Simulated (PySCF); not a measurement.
## Basis-set dependence of population analyses: `ClC(Cl)[SiH2][GeH3]`

CH6Cl2GeSi.
Numbering: `[Cl:1][CH:2]([Cl:3])[SiH2:4][GeH3:5]` (hydrogens: H6 on C2; H7, H8 on Si4; H9, H10, H11 on Ge5)

PBE0 throughout (PySCF), one geometry, spherical d and f functions. One conformer (not necessarily the lowest) at the PBE0-D3(BJ)/def2-SVP geometry, without solvent, vibrations or thermal averaging. The calculation is non-relativistic, for germanium too. Atoms taken as equivalent share a column and are averaged.

Mulliken charges (e):

```tsv
basis	functions	Cl1/Cl3	C2	Si4	Ge5	H6	H7/H8	H9/H10/H11
STO-3G	56	-0.128	-0.173	+0.504	+0.181	+0.129	-0.098	-0.063
pcSseg-0	85	+0.048	-1.000	+0.472	-0.008	+0.373	+0.009	+0.016
6-31G	87	+0.091	-0.847	+0.442	+0.211	+0.297	-0.080	-0.042
6-31G*	112	+0.006	-0.578	+0.391	-0.180	+0.278	-0.043	+0.054
cc-pVDZ	125	-0.044	-0.306	+0.244	+0.097	+0.145	-0.017	-0.019
def2-SVP	130	-0.094	-0.239	+0.331	+0.125	+0.150	-0.037	-0.035
aug-cc-pVDZ	194	-0.062	-0.290	-0.229	-0.653	-0.028	+0.332	+0.220
def2-TZVP	226	-0.103	-0.069	+0.059	-0.029	+0.166	0.000	+0.026
cc-pVTZ	259	-0.097	-0.125	+0.146	+0.189	+0.148	-0.009	-0.049
pcSseg-2	312	-0.113	-0.108	+0.490	+0.052	+0.135	-0.101	-0.047
```

IAO charges (e):

```csv
basis,functions,Cl1/Cl3,C2,Si4,Ge5,H6,H7/H8,H9/H10/H11
STO-3G,56,-0.049,-0.388,+0.469,+0.406,+0.160,-0.099,-0.117
pcSseg-0,85,-0.046,-0.399,+0.350,+0.107,+0.204,-0.045,-0.026
6-31G,87,-0.056,-0.375,+0.360,+0.168,+0.202,-0.056,-0.044
6-31G*,112,-0.060,-0.367,+0.475,+0.153,+0.189,-0.092,-0.049
cc-pVDZ,125,-0.064,-0.351,+0.463,+0.184,+0.187,-0.091,-0.058
def2-SVP,130,-0.058,-0.356,+0.478,+0.190,+0.182,-0.097,-0.061
aug-cc-pVDZ,194,-0.068,-0.347,+0.465,+0.184,+0.190,-0.091,-0.058
def2-TZVP,226,-0.062,-0.368,+0.498,+0.190,+0.190,-0.101,-0.062
cc-pVTZ,259,-0.064,-0.361,+0.485,+0.190,+0.191,-0.097,-0.061
pcSseg-2,312,-0.062,-0.368,+0.495,+0.188,+0.191,-0.100,-0.061
```

Hirshfeld charges (e):

```json
{"basis": "STO-3G", "functions": "56", "Cl1/Cl3": "-0.166", "C2": "+0.096", "Si4": "+0.327", "Ge5": "+0.175", "H6": "+0.042", "H7/H8": "-0.071", "H9/H10/H11": "-0.056"}
{"basis": "pcSseg-0", "functions": "85", "Cl1/Cl3": "-0.055", "C2": "-0.044", "Si4": "+0.217", "Ge5": "+0.213", "H6": "+0.046", "H7/H8": "-0.066", "H9/H10/H11": "-0.063"}
{"basis": "6-31G", "functions": "87", "Cl1/Cl3": "-0.054", "C2": "-0.037", "Si4": "+0.194", "Ge5": "+0.191", "H6": "+0.062", "H7/H8": "-0.061", "H9/H10/H11": "-0.060"}
{"basis": "6-31G*", "functions": "112", "Cl1/Cl3": "-0.056", "C2": "-0.029", "Si4": "+0.206", "Ge5": "+0.154", "H6": "+0.064", "H7/H8": "-0.064", "H9/H10/H11": "-0.051"}
{"basis": "cc-pVDZ", "functions": "125", "Cl1/Cl3": "-0.041", "C2": "-0.048", "Si4": "+0.219", "Ge5": "+0.189", "H6": "+0.053", "H7/H8": "-0.071", "H9/H10/H11": "-0.063"}
{"basis": "def2-SVP", "functions": "130", "Cl1/Cl3": "-0.035", "C2": "-0.051", "Si4": "+0.222", "Ge5": "+0.187", "H6": "+0.050", "H7/H8": "-0.073", "H9/H10/H11": "-0.064"}
{"basis": "aug-cc-pVDZ", "functions": "194", "Cl1/Cl3": "-0.027", "C2": "-0.074", "Si4": "+0.217", "Ge5": "+0.189", "H6": "+0.053", "H7/H8": "-0.069", "H9/H10/H11": "-0.064"}
{"basis": "def2-TZVP", "functions": "226", "Cl1/Cl3": "-0.034", "C2": "-0.069", "Si4": "+0.218", "Ge5": "+0.190", "H6": "+0.055", "H7/H8": "-0.070", "H9/H10/H11": "-0.063"}
{"basis": "cc-pVTZ", "functions": "259", "Cl1/Cl3": "-0.034", "C2": "-0.065", "Si4": "+0.217", "Ge5": "+0.192", "H6": "+0.055", "H7/H8": "-0.069", "H9/H10/H11": "-0.065"}
{"basis": "pcSseg-2", "functions": "312", "Cl1/Cl3": "-0.030", "C2": "-0.072", "Si4": "+0.221", "Ge5": "+0.189", "H6": "+0.055", "H7/H8": "-0.070", "H9/H10/H11": "-0.064"}
```

ESP-fitted charges (e):

| basis | functions | Cl1/Cl3 | C2 | Si4 | Ge5 | H6 | H7/H8 | H9/H10/H11 |
| --- | --- | --- | --- | --- | --- | --- | --- | --- |
| STO-3G | 56 | -0.155 | -0.045 | +0.254 | +0.106 | +0.164 | -0.043 | -0.027 |
| pcSseg-0 | 85 | -0.070 | -0.344 | +0.244 | +0.106 | +0.285 | -0.038 | -0.025 |
| 6-31G | 87 | -0.063 | -0.385 | +0.280 | +0.110 | +0.302 | -0.050 | -0.026 |
| 6-31G* | 112 | +0.001 | -0.581 | +0.368 | -0.085 | +0.341 | -0.054 | +0.022 |
| cc-pVDZ | 125 | +0.011 | -0.573 | +0.303 | +0.020 | +0.329 | -0.042 | -0.006 |
| def2-SVP | 130 | +0.008 | -0.527 | +0.271 | +0.053 | +0.316 | -0.041 | -0.016 |
| aug-cc-pVDZ | 194 | +0.017 | -0.615 | +0.312 | +0.043 | +0.348 | -0.043 | -0.012 |
| def2-TZVP | 226 | +0.015 | -0.586 | +0.317 | +0.031 | +0.335 | -0.048 | -0.010 |
| cc-pVTZ | 259 | +0.010 | -0.570 | +0.307 | +0.038 | +0.331 | -0.046 | -0.011 |
| pcSseg-2 | 312 | -0.003 | -0.550 | +0.326 | +0.033 | +0.328 | -0.052 | -0.010 |

Some averages cover members that differ in this geometry, most widely: H9/H10/H11, Mulliken in aug-cc-pVDZ +0.193 to +0.234; H9/H10/H11, ESP-fitted in aug-cc-pVDZ -0.030 to -0.002; H9/H10/H11, ESP-fitted in pcSseg-2 -0.028 to -0.001 e.

**Question.** Which scheme is steadiest as the basis changes?

**Answer.** Largest range over the bases for any column: Hirshfeld 0.17 e, IAO 0.30 e, ESP-fitted 0.57 e, Mulliken 0.93 e. Hirshfeld charges move least and Mulliken charges most, counted in e. Without the minimal STO-3G basis the ranges are Hirshfeld 0.06, IAO 0.15, ESP-fitted 0.27, Mulliken 0.93 e.

**Question.** How much do the charges still move between the two largest bases, cc-pVTZ and pcSseg-2?

**Answer.** At most, over all atoms: Mulliken 0.345 e, IAO 0.010 e, Hirshfeld 0.008 e, ESP-fitted 0.020 e.

**Question.** What do the same runs give for the total energy, the frontier levels and the dipole moment?

**Answer.** 
| basis | energy (Eh) | HOMO (eV) | LUMO (eV) | μ (D) |
| --- | --- | --- | --- | --- |
| STO-3G | -3290.2013 | -5.82 | 3.27 | 2.57 |
| pcSseg-0 | -3323.9661 | -8.41 | -0.48 | 1.98 |
| 6-31G | -3327.3687 | -8.29 | -0.44 | 1.93 |
| 6-31G* | -3327.5180 | -8.17 | -0.50 | 1.63 |
| cc-pVDZ | -3327.8418 | -8.14 | -0.41 | 1.44 |
| def2-SVP | -3327.1924 | -8.09 | -0.19 | 1.35 |
| aug-cc-pVDZ | -3327.8519 | -8.23 | -0.78 | 1.45 |
| def2-TZVP | -3327.9174 | -8.19 | -0.63 | 1.38 |
| cc-pVTZ | -3327.9707 | -8.19 | -0.61 | 1.40 |
| pcSseg-2 | -3327.9817 | -8.24 | -0.74 | 1.51 |

The dipole is fixed by the density alone, so its range of 1.22 D shows that the density itself changes with the basis, not only its division among atoms.

Time and hardware: 10 timed runs behind this (inputs of 11 atoms) took 5.2 to 67 s of wall time each (median 17 s), on one thread of Arm Neoverse V2. Of these: PBE0/STO-3G NMR shielding, 5.2 s; PBE0/6-31G NMR shielding, 10 s; PBE0/cc-pVDZ NMR shielding, 16 s; PBE0/def2-SVP NMR shielding, 17 s; PBE0/def2-TZVP NMR shielding, 40 s; PBE0/pcSseg-2 NMR shielding, 67 s. Each time covers all that its run computed. The hosts were shared, so the times are rough.
